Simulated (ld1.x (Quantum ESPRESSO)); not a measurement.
**Scattering properties, PAW potential for astatine**

At, PAW, made with ld1.x (Quantum ESPRESSO) 7.5 (BLYP, scalar-relativistic). Core [Xe] 4f14, reference 5d10 6s2 6p5. Waves: 6s (bound): rcut 1.50, rcutus 1.65 bohr; 6s channel at 1.45 Ry: rcut 1.50, rcutus 1.65 bohr; 6p (bound): rcut 1.70, rcutus 2.20 bohr; 6p channel at 2.85 Ry: rcut 1.70, rcutus 2.20 bohr; 5d (bound): rcut 1.25, rcutus 1.45 bohr; 5d channel at -1.8 Ry: rcut 1.25, rcutus 1.45 bohr. Local part: all-electron potential smoothed inside 1.85 bohr (lloc = -2). Core correction: Bessel-smoothed model core inside 1.50 bohr. Augmentation charge: BESSEL, radius 1.40 bohr.

The phase is arctan(r·u′/u) with u = r·R(r), unwrapped; energies in Ry, scanned from -5 to 5 Ry. A pole is an energy at which the radial function vanishes at the test radius. The pseudo phase is shifted by a multiple of π to meet the all-electron one at the reference energy, and phase errors are pseudo minus all-electron; the curves can meet again beyond the range given. Levels narrower than the energy grid can be missing from the lists of poles.

For each channel, where are the poles, and over which energies does the pseudopotential scatter like the atom?

| channel | radius (bohr) | reference energy (Ry) | poles, all-electron | poles, pseudo | unbroken range about the reference energy with phases within 0.05 rad | phase error 1 Ry above the reference energy (rad) |
| --- | --- | --- | --- | --- | --- | --- |
| s | 2.40 | -1.42 | -0.07 | -0.08, 0.53 | below 0.5 | -0.000 |
| p | 2.40 | -0.48 | 2.03 | 2.03 | the whole range | -0.000 |
| d | 2.40 | -2.90 | -2.78 | -2.78 | the whole range | +0.000 |

Phases in the s channel:

```
E (Ry)  all-electron  pseudo
 -5.00         1.333   1.333
 -4.48         1.308   1.307
 -3.96         1.271   1.271
 -3.44         1.215   1.214
 -2.92         1.111   1.111
 -2.40         0.862   0.862
 -1.88        -0.034  -0.034
 -1.36        -1.104  -1.104
 -0.84        -1.411  -1.411
 -0.32        -1.534  -1.534
  0.20        -1.605  -1.605
  0.72        -1.657  -4.798
  1.24        -1.702  -4.844
  1.76        -1.749  -4.891
  2.28        -1.804  -4.945
  2.80        -1.878  -5.019
  3.32        -1.994  -5.133
  3.84        -2.215  -5.349
  4.36        -2.724  -5.843
  4.88        -3.596  -6.707
```

The calculation behind this took 1.4 s on one thread (processor not recorded).
